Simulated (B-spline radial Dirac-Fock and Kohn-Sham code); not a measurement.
# Compton profile of Pa⁺

System: Pa⁺, configuration [Rn] 5f2 6d2 (not the ground configuration).

The computed values come from a B-spline atomic structure program: the impulse approximation on relativistic Hartree-Fock (Dirac-Fock) wave functions, averaged over the configuration. pz is in atomic units of momentum; subshell profiles are per electron, for a selection of subshells; open shells are spread over both j values by their weights.

```
 pz   J total   J 2p3/2   J 3d5/2   J 5d5/2   J 6d5/2
  0     11.12    0.0154    0.0255     0.154     0.565
0.1     11.10    0.0154    0.0255     0.154     0.565
0.2     11.02    0.0154    0.0255     0.154     0.565
0.3     10.88    0.0154    0.0255     0.154     0.557
0.4     10.65    0.0154    0.0255     0.154     0.535
0.5     10.31    0.0154    0.0255     0.154     0.491
0.6     9.867    0.0154    0.0255     0.154     0.428
0.8     8.833    0.0154    0.0255     0.153     0.284
  1     7.819    0.0154    0.0255     0.152     0.165
1.2     6.986    0.0154    0.0255     0.151    0.0874
1.4     6.363    0.0154    0.0255     0.147    0.0439
1.6     5.907    0.0154    0.0255     0.143    0.0218
1.8     5.555    0.0154    0.0255     0.136    0.0116
  2     5.254    0.0154    0.0255     0.127   0.00742
2.5     4.558    0.0154    0.0255     0.100   0.00576
  3     3.895    0.0154    0.0255    0.0712   0.00540
  4     2.921    0.0154    0.0255    0.0274   0.00269
  5     2.409    0.0154    0.0255   0.00965  0.000889
  7     1.783    0.0153    0.0251   0.00570  0.000349
 10     1.071    0.0150    0.0234   0.00309  0.000208
 15    0.5280    0.0139    0.0173  0.000459  2.98e-05
 20    0.3022    0.0120    0.0103  0.000382  2.40e-05
 30    0.1214   0.00744   0.00269  0.000159  1.02e-05
 40   0.05826   0.00390  0.000641  4.09e-05  2.62e-06
 60   0.01911  0.000932  4.74e-05  3.00e-06    < 1e-6
100  0.004482  7.13e-05    < 1e-6    < 1e-6    < 1e-6
```

J(0) = 11.12. The 6p3/2 subshell gives the largest part, 16 %.

Mean momentum ⟨p⟩ by subshell (a.u.): 1s1/2 109, 2s1/2 38.8, 2p1/2 50.3, 2p3/2 40.8, 3s1/2 19.2, 3p1/2 22.9, 3p3/2 20.0, 3d3/2 24.1, 3d5/2 23.2, 4s1/2 10.3, 4p1/2 11.6, 4p3/2 10.4, 4d3/2 11.6, 4d5/2 11.3, 4f5/2 12.3, 4f7/2 12.1, 5s1/2 5.04, 5p1/2 5.42, 5p3/2 4.88, 5d3/2 4.91, 5d5/2 4.75, 5f5/2 3.34, 5f7/2 3.25, 6s1/2 2.11, 6p1/2 2.14, 6p3/2 1.85, 6d3/2 1.28, 6d5/2 1.23.
